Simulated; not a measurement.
Reactions of CH₇BGeS, SMILES `CB[S][GeH3]`.

Gas-phase electronic energies from the program, PBE0-D4/def2-TZVP geometries. CCSD(T)/CBS is the MP2 limit (def2-TZVPP, def2-QZVPP) plus CCSD(T) − MP2 in def2-TZVPP, frozen cores. This one scheme is used for every species. Elements past krypton have def2 core potentials. For Au, Ge, Se outer-core shells are correlated without core-valence functions, which leaves a few kJ/mol of doubt a bond. Scalar relativity is left out up to krypton. One conformer a species, not always the lowest.

(1) Order these by ΔE at CCSD(T)/CBS, lowest first. (Best estimate.)
A. `CB[S][GeH3]` + `CBCO` → `CBBC` + `OC[S][GeH3]`
B. `CB[S][GeH3]` + `CCS` → `CBSCC` + `[SH][GeH3]`
C. `CB[S][GeH3]` + `[SiH3][SeH]` → `[SiH3][Se][GeH3]` + `CBS`
D. `CB[S][GeH3]` + `N=C[SiH3]` → `N=[C]([SiH3])[GeH3]` + `CBS`
E. `CB[S][GeH3]` + `[OH][Au]` → `C[O][Au]` + `B[S][GeH3]`
F. `CB[S][GeH3]` + `[NH2][Ge][NH2]` → `NB[S][GeH3]` + `[CH3][Ge][NH2]`
G. `CB[S][GeH3]` + `[AlH2][NH][SiH3]` → `[AlH2][NH][SiH2][GeH3]` + `CBS`
H. `CB[S][GeH3]` + H₂ → `BC` + `[SH][GeH3]`

Largest T1 diagnostic: 0.033, for `C[O][Au]`, so its coupled-cluster energy is less sure.

Results:

(1) F (-9.8 kcal/mol), C (-5.3 kcal/mol), B (-1.2 kcal/mol), G (+6.4 kcal/mol), D (+13.4 kcal/mol), H (+19.4 kcal/mol), E (+25.6 kcal/mol), A (+36.8 kcal/mol).

Wall times of runs on species here (2 to 14 atoms): PBE0-D4/def2-TZVPP single point (22 runs), 0.05 to 4.2 s each; PBE0-D4/def2-TZVP vibrational analysis (18 runs), 0.15 s to 3.2 min each. They ran on 2 to 4 threads of various AMD EPYC, Arm Neoverse and Intel Xeon processors (where recorded). Some hosts were shared, so the times are rough. The program was a development build.
